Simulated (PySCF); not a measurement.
# What settings do to a single point of Dy(mal)3

The sound run of Dy(mal)3 (singlet in the valence; each metal's 4f electrons, 9 of them, lie in its core potential, out of spins and levels) uses PySCF 2.14.0, RKS TPSS, Dy lcecp-1-SVP with ECP55, O def2-SVP, C def2-SVP, H def2-SVP; non-relativistic Hamiltonian with scalar-relativistic core potentials where named; density fitting; no spin-orbit coupling, grid (50, 194), threshold 1e-8 Eh and 55 cycles, at the relaxed geometry:

```xyz
25

Dy    0.0000    0.0000    0.0000
O     1.8176   -0.6568    1.2401
O     1.8176    0.6567   -1.2401
C     3.0822   -0.5807    1.0927
C     3.0822    0.5806   -1.0927
C     3.7544    0.0000    0.0000
H     3.7031   -1.0150    1.9048
H     3.7031    1.0149   -1.9048
H     4.8484    0.0000    0.0000
O    -0.3400    1.9024    1.2401
O    -1.4775    1.2457   -1.2401
C    -1.0382    2.9596    1.0927
C    -2.0440    2.3790   -1.0927
C    -1.8772    3.2514    0.0000
H    -0.9726    3.7145    1.9048
H    -2.7305    2.6995   -1.9048
H    -2.4242    4.1989    0.0000
O    -1.4776   -1.2457    1.2401
O    -0.3400   -1.9024   -1.2401
C    -2.0440   -2.3790    1.0927
C    -1.0383   -2.9596   -1.0927
C    -1.8772   -3.2514    0.0000
H    -2.7305   -2.6995    1.9048
H    -0.9726   -3.7144   -1.9048
H    -2.4242   -4.1989    0.0000
```

There Dy1 has a Mulliken charge of 1.20 e and the dipole about the centre of mass is 0.00 D. Each run below changes one thing and starts from free metal ions and neutral atoms unless it says otherwise; with 55 cycles, smearing, a level shift and second-order steps follow where DIIS fails, and their cycles count. Energy shifts count from the sound run. On f atoms grids over 110 angular points are at least (60, 302).

```json
{"change": "grid (10, 14)", "outcome": "converged", "cycles": "13", "energy shift (eV)": "-38.76", "largest force component (eV/Å)": "45.38", "charge on Dy1 (e)": "1.26", "dipole about the centre of mass (D)": "0.05"}
{"change": "start from a density of up to 30 smeared cycles (not counted)", "outcome": "converged", "cycles": "8", "energy shift (eV)": "0.0000", "largest force component (eV/Å)": "0.02", "charge on Dy1 (e)": "1.20", "dipole about the centre of mass (D)": "0.00"}
```

Task: One further run converged with energy shift (eV) 4.18, largest force component (eV/Å) 5.14, charge on Dy1 (e) 1.05, dipole about the centre of mass (D) 0.00. Which change was it?
A. threshold 1e-06
B. all coordinates × 0.94
C. cycle limit 3

Result: B.

Task: And the other changes listed?

Result: 
| change | outcome | cycles | energy shift (eV) | largest force component (eV/Å) | charge on Dy1 (e) | dipole about the centre of mass (D) |
| --- | --- | --- | --- | --- | --- | --- |
| threshold 1e-06 | converged | 9 | 0.0001 | 0.02 | 1.20 | 0.01 |
| cycle limit 3 | not converged | 3 | – | – | – | – |

Unsound on purpose, so not properties of the compound: grid (10, 14).

Forces carry noise of the integration grid, about 0.01 to 0.03 eV/Å.

No frequency check is given that shows the relaxed geometry to be a minimum. An lcecp potential fixes the number of 4f electrons, so in runs with it no electron can move into or out of that shell.

Cost: 7 timed runs behind this (inputs of 25 atoms; 1 unconverged or failed) lasted 6.5 s to 3.7 min of wall time each (median 24 s), on 8 threads of Arm Neoverse V2. The hosts were shared, so the times are rough.
